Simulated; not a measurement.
All-electron atom: U XC in [He] 2s1.

Method: non-relativistic Kohn-Sham, SCAN, spin-polarised, spherical densities, point nucleus; open shells are filled with parallel spins first (spin-orbit coupling, left out, can overturn this in heavy ions); meta-GGA in the generalised Kohn-Sham scheme; relativity is left out, which matters for an element this heavy; computed with a radial shooting solver on a logarithmic mesh with Libxc functionals.

Energy parts (hartree):
total: -9428.1441
kinetic: 9428.0808
electron-nucleus: -18949.7186
Hartree: 159.4375
exchange-correlation: -65.9437

Orbitals (lengths in bohr, moments of r in powers of bohr; r(max) is where P^2 peaks):
orbital  occ.  eigenvalue (hartree)      <r^2>   r(max)
1s up       1             -4137.588  0.0003580  0.01090
1s down     1             -4136.714  0.0003579  0.01090
2s up       1             -1017.003   0.005098  0.05760

The highest occupied level is 2s up at -27674 eV. The density falls to 0.001 e/bohr^3 at r = 0.24 bohr. The spin density at the nucleus is 30086 e/bohr^3 (1s 92, 2s 29994). Virial ratio -V/T = 2.00001. The electron density at the nucleus is 5.22e+05 e/bohr^3. For comparison, the ionisation energy in NIST's Atomic Spectra Database is 32837 eV (theoretical). In exact Kohn-Sham theory the highest level is minus the ionisation energy; the functional's error, spin-orbit coupling or QED terms that a run lacks, the filling of open shells and the uncertainty of a tabulated value can all part the two. Spin moment in Bohr magnetons: 1.

Empty levels of this run are not shown, since the potential may be unsettled where no density lies.

Run time: the calculation behind this took 0.08 s of wall time on one thread (processor not recorded).
